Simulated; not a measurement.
The numbers below are computed, except where a source is named.
All-electron atom: Re2+ in [Xe] 4f14 5d5 (the NIST ground configuration). Level of theory: scalar-relativistic Kohn-Sham, PBE, spin-unpolarised, spherical densities, finite nucleus; Fermi nuclear charge, rms radius 5.3698 fm (a radial shooting solver on a logarithmic mesh with Libxc functionals).

Local quantities along the radius. ELF = 1/(1 + alpha^2) is the electron localisation function; alpha = (tau - tau_W)/tau_unif compares the Pauli kinetic energy density with that of the uniform gas. tau is taken from the large components.

```
   r/bohr * ELF (the largest magnitude, 0.999, reaches the edge; | marks zero)
0.0008914 |                                                      *
 0.001029 |                                                      *
 0.001189 |                                                      *
 0.001373 |                                                      *
 0.001598 |                                                      *
 0.001846 |                                                      *
 0.002132 |                                                      *
 0.002462 |                                                      *
 0.002843 |                                                      *
 0.003284 |                                                      *
 0.003793 |                                                      *
  0.00438 |                                                      *
 0.005058 |                                                      *
 0.005842 |                                                      *
 0.006801 |                                                      *
 0.007854 |                                                     *
 0.009071 |                                                     *
  0.01048 |                                                    *
   0.0121 |                                                 *
  0.01397 |                                             *
  0.01614 |                                      *
  0.01863 |                             *
  0.02152 |                     *
  0.02485 |                  *
   0.0287 |                  *
  0.03342 |                       *
  0.03859 |                              *
  0.04457 |                                    *
  0.05147 |                                        *
  0.05944 |                                       *
  0.06865 |                                   *
  0.07928 |                          *
  0.09156 |                   *
   0.1057 |                   *
   0.1221 |                         *
   0.1422 |                                  *
   0.1642 |                                       *
   0.1896 |                                     *
    0.219 |                            *
   0.2529 |                *
   0.2921 |               *
   0.3373 |                        *
   0.3896 |                                   *
   0.4499 |                                      *
   0.5196 |                                    *
   0.6001 |                             *
   0.6986 |                    *
   0.8068 |                 *
   0.9317 |                      *
    1.076 |                             *
    1.243 |                                 *
    1.435 |                               *
    1.657 |                         *
    1.914 |                 *
    2.211 |          *
    2.553 |     *
    2.972 |  *
    3.432 | *
    3.964 |*
    4.578 *
    5.287 *
    6.106 *
```

On this mesh the ELF has minima near r = 0.025, 0.11, 0.29, 0.81 bohr, which separate the shells, and maxima near 0.051 (0.74), 0.16 (0.72), 0.45 (0.72), 1.2 (0.61).

Cost: the run behind this took 0.19 s on one thread of Arm Neoverse N1. The host was shared with other jobs, which can slow a run.
